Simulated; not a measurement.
All-electron atom: Md LXII in [Kr] 4d4.

All-electron calculation, scalar-relativistic Kohn-Sham, PBE, spin-unpolarised, spherical densities, point nucleus. Program: a radial shooting solver on a logarithmic mesh with Libxc functionals.

Energy parts (eV):
| part | energy |
|---|---|
| total | -887922.12 |
| kinetic | 1116730.76 |
| electron-nucleus | -2151350.65 |
| Hartree | 157937.76 |
| exchange-correlation | -11239.98 |

Orbitals (lengths in bohr, moments of r in powers of bohr; <r^-3> diverges for s and p1/2):
orbital,occ.,eigenvalue (eV),<r>,<r^2>,<r^-3>
1s,2,-150252.8,0.01176,0.0001975,-
2s,2,-32011.09,0.04935,0.002912,-
2p,6,-26245.71,0.04747,0.002769,71670
3s,2,-10831.19,0.1266,0.01836,-
3p,6,-9250.707,0.1326,0.02039,18610
3d,10,-8125.229,0.1208,0.01697,1881
4s,2,-5041.874,0.2548,0.07313,-
4p,6,-4468.224,0.2714,0.08345,6387
4d,4,-4021.100,0.2697,0.08325,641.2

The highest occupied level is 4d at -4021.1 eV. The density falls to 0.001 e/bohr^3 at r = 0.75 bohr. For comparison, the ionisation energy in NIST's Atomic Spectra Database is 4109 eV (theoretical). In exact Kohn-Sham theory the highest level is minus the ionisation energy, but local and semilocal functionals leave it too shallow, through self-interaction and a potential that decays too fast; potentials with the right tail come closer. Summed over all electrons, <r^2> = 1.332 bohr^2, which gives a Langevin (diamagnetic) susceptibility term of -1.05 x 10^-6 cm^3/mol.

Beside tabulated values, note that spin-unpolarised runs miss the spin-polarisation part of the exchange energy of open shells, and scalar-relativistic runs lack spin-orbit coupling.

Time and hardware: the run behind this needed 0.12 s (wall time) on one thread (processor not recorded).
